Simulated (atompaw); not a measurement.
# PBE PAW (atompaw) dataset for platinum (Pt), scalar-relativistic all-electron reference.

* Element: Pt (Z = 78)
* Generator: atompaw 4.2.0.5
* Type: PAW
* Functional: PBE
* Relativity: scalar-relativistic
* Frozen core: [Kr] 4d10 4f14
* Valence charge: 18
* Reference configuration: 5s2 5p6 5d9 6s0.5 6p0 (charge +0.5)
* Partial waves: 5s (bound): rc 1.50 bohr; 6s (bound): rc 1.55 bohr; 5p (bound): rc 1.70 bohr; 6p (bound, empty): rc 2.20 bohr; 5d (bound): rc 2.20 bohr; 5d channel at 0.05 Ry: rc 2.20 bohr
* Local potential: troulliermartins scheme with l = 3 at 0 Ry, radius 1.85 bohr
* Core correction: smooth core density matched at 1.50 bohr
* Augmentation charge: besselshape compensation charge, radius 1.65 bohr; PAW radius 2.20 bohr; waves and projectors: modrrkj vanderbiltortho

All-electron outer shells of the reference configuration (PBE, scalar-relativistic, ld1.x):

```tsv
shell	level (eV)	outermost node (bohr)	outermost maximum (bohr)
4d	-310.77	0.20	0.42
5s	-105.78	0.49	0.87
4f	-74.01	–	0.38
5p	-60.01	0.53	0.98
5d	-10.08	0.57	1.26
6s	-9.16	1.14	2.35
6p	-3.59	1.36	3.30
```

(1) Does this generation succeed?

## Answers

(1) No. atompaw 4.2.0.5 stopped with "atompaw: The overlap operator has at least one negative eigenvalue!": the overlap operator built from these waves and projectors is not positive definite.

Run time: the atompaw run behind this lasted 18 s of wall time on one thread (processor not recorded).
